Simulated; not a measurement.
Problem. Charge is removed step by step from the 6p down level of neutral meitnerium, starting from [Hg] 5f14 6p(up 3, down 3) 6d7 7s2. Method: scalar-relativistic Kohn-Sham, BLYP, spin-polarised, spherical densities, finite nucleus; open shells are filled with parallel spins first (spin-orbit coupling, left out, can overturn this in heavy ions); Fermi nuclear charge, rms radius 6.02 fm (estimated from 0.836 A^(1/3) + 0.57 fm); computed with a radial shooting solver on a logarithmic mesh with Libxc functionals. At the starting occupation the eigenvalue is -49.739 eV. Estimate the energy to remove one whole electron from this level, the eigenvalue at the end, and how far E(n) bends from a straight line.

Solution. Delta-SCF 55.190 eV; final eigenvalue -61.141 eV; the deviation from the straight line is -1.426 eV at 0.5 electron removed, the largest on the grid computed. Slater's transition state (half an electron removed) gives 55.218 eV. Integrating minus the eigenvalue over the occupation (Janak's theorem) gives 55.292 eV. In this scalar-relativistic scheme the density is built from large components alone, so the theorem holds only approximately. The mean slope of the eigenvalue, de/dn, is 11.4 eV per electron.

Timing: 11 timed runs behind this took 0.27 to 0.3 s of wall time each (median 0.28 s), on one thread (processor not recorded).
